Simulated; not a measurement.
Problem. Bk2+, configuration [Hg] 5f9 6p4 7s2 (not the ground configuration). Method: Dirac Kohn-Sham, BLYP, spin-unpolarised, spherical densities, finite nucleus; open shells fill j = l - 1/2 first; Fermi nuclear charge, rms radius 5.82 fm (estimated from 0.836 A^(1/3) + 0.57 fm); computed with a radial shooting solver on a logarithmic mesh with Libxc functionals.

Spin-orbit splittings of the eigenvalues, e(l+1/2) - e(l-1/2), with zeta = 2 splitting/(2l+1) and mean radii in bohr:

shell  occ.  splitting (eV)  zeta (eV)  <r> j=l-1/2  <r> j=l+1/2
2p        6            4997       3332      0.04176      0.05270
3p        6            1167      778.2       0.1271       0.1466
3d       10           229.4      91.77       0.1260       0.1317
4p        6           312.4      208.3       0.2909       0.3288
4d       10           56.35      22.54       0.3234       0.3344
4f       14           15.33      4.380       0.3190       0.3243
5p        6           78.58      52.39       0.6220       0.7026
5d       10           11.67      4.670       0.7748       0.8028
5f        9           1.527     0.4364        1.166        1.200
6p        4               ?          ?        1.462        1.699
6d        0          0.9751     0.3900        2.390        2.496
7p        0           1.917      1.278        3.677        4.153

Estimate the 6p splitting.

Solution. 12.90 eV (zeta = 8.603 eV).

Timing: the calculation behind this took 0.28 s (wall time) on one thread (processor not recorded).
